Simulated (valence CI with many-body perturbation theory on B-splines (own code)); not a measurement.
# Lv⁹⁴⁺: one-electron terms

Computed by valence CI with perturbative core correlation (CI+MBPT): four valence electrons over a frozen Dirac-Fock core [Ar], radial functions for each j: 7 s, 7 p, 8 d, 6 f, 4 g, 1 h, with the one-electron correlation potential Σ1, the two-electron term Σ2, the three-electron term Σ3, Breit, model QED; selected CI, second order for the rest, scaled by the run's own slope (own B-spline code, finite nucleus).

No measured spectrum was set against this ion. As an estimate, large intervals hold to a few tenths of a per cent, small ones and those within an open d or f shell to about a per cent. Excitations out of the core, of the other parity, are not computed and may begin above about 448 eV (a cautious bound); beyond it only levels of the ground parity were kept, without lifetimes. Only levels of the ground parity were solved; by the run's estimate the other parity begins above the list, which can be wrong where configurations are misplaced. The start configuration was taken from a lighter ion of the sequence.

These are the spectroscopic orbitals of the CI (the correlating ones are not listed), shaped by the core and the other valence electrons. h is the expectation value of the core's Dirac-Fock operator, without the valence repulsion; Σ1 is computed up to l = 3 at one energy for each symmetry, that of its lowest orbital but kept below the first core excitation, so for empty shells it is not the orbital's own correlation shift; Breit and QED include the response of the core.

| Orbital | h (hartree) | Σ1 (cm⁻¹) | Breit (cm⁻¹) | QED (cm⁻¹) | ⟨r⟩ (bohr) |
| --- | --- | --- | --- | --- | --- |
| 4s1/2 | -391.33 | -11424 | 113626 | 80771 | 0.1900 |
| 5s1/2 | -237.69 | -4158 | 52270 | 38814 | 0.3137 |
| 6s1/2 | -159.39 | -2047 | 27836 | 21392 | 0.4693 |
| 4p1/2 | -385.11 | -13694 | 179576 | 22430 | 0.1832 |
| 5p1/2 | -234.64 | -5095 | 84669 | 10817 | 0.3080 |
| 6p1/2 | -157.69 | -2555 | 44362 | 5975 | 0.4648 |
| 4p3/2 | -333.57 | -9669 | 66369 | 21505 | 0.2142 |
| 5p3/2 | -209.5 | -3899 | 33248 | 10933 | 0.3468 |
| 6p3/2 | -143.6 | -2015 | 22957 | 6238 | 0.5117 |
| 3d3/2 | -593.84 | -26021 | 171232 | -5084 | 0.09357 |
| 4d3/2 | -325.44 | -13092 | 66187 | -383 | 0.1981 |
| 5d3/2 | -205.55 | -5266 | 33132 | 60.3 | 0.3334 |
| 3d5/2 | -570.93 | -16886 | 91811 | 4469 | 0.09943 |
| 4d5/2 | -316.17 | -10910 | 36764 | 2993 | 0.2053 |
| 5d5/2 | -200.86 | -4235 | 18485 | 1711 | 0.3422 |
| 4f5/2 | -309.6 | -29963 | 14459 | -2582 | 0.1786 |
| 5f5/2 | -197.81 | -11433 | 6535 | -1222 | 0.3171 |
| 4f7/2 | -305.96 | -18830 | 4425 | -424 | 0.1821 |
| 5f7/2 | -195.88 | -7334 | 2333 | -124 | 0.3212 |
| 5g7/2 | -194.19 |  | 1381 | -471 | 0.2834 |
| 5g9/2 | -193.18 |  | 213 | 103 | 0.2858 |

Among the shells of the start configuration 3d4, Σ1 is largest in size for 3d3/2, where it is 0.020 % of h.

Lowest root of each symmetry, sizes in configuration state functions:

```csv
J,Parity,Roots,Reference,Variational,Second order,Change by selected CI (cm⁻¹),Change by second order (cm⁻¹)
0,even,2,48,3648,2637,-18563,-1
1,even,2,105,9648,2388,-15571,-1
2,even,2,155,13515,4125,-17729,-2
3,even,2,151,14664,4971,-17683,-2
4,even,2,136,14611,4385,-16090,-2
```

Time and hardware: the run behind this took 17 s (wall time) on one thread of Intel Xeon at 2.3 GHz. The host was shared, so the time is rough.
